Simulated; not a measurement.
Problem. Charge is removed step by step from the 3s down level of Ar, starting from [Ne] 3s(up 1, down 1) 3p6. Method: non-relativistic Kohn-Sham, PBE, spin-polarised, spherical densities, point nucleus; computed with a radial shooting solver on a logarithmic mesh with Libxc functionals. At the starting occupation the eigenvalue is -24.061 eV. Estimate the energy to remove one whole electron from this level, the eigenvalue at the end, and how far E(n) bends from a straight line.

Solution. Delta-SCF 30.100 eV; final eigenvalue -36.360 eV; the deviation from the straight line is -1.539 eV at 0.5 electron removed, the largest on the grid computed. Slater's transition state (half an electron removed) gives 30.045 eV. Integrating minus the eigenvalue over the occupation (Janak's theorem) gives 30.100 eV. The mean slope of the eigenvalue, de/dn, is 12.3 eV per electron.

Time and hardware: 5 timed runs behind this took 0.1 to 0.11 s of wall time each (median 0.1 s), on one thread (processor not recorded).
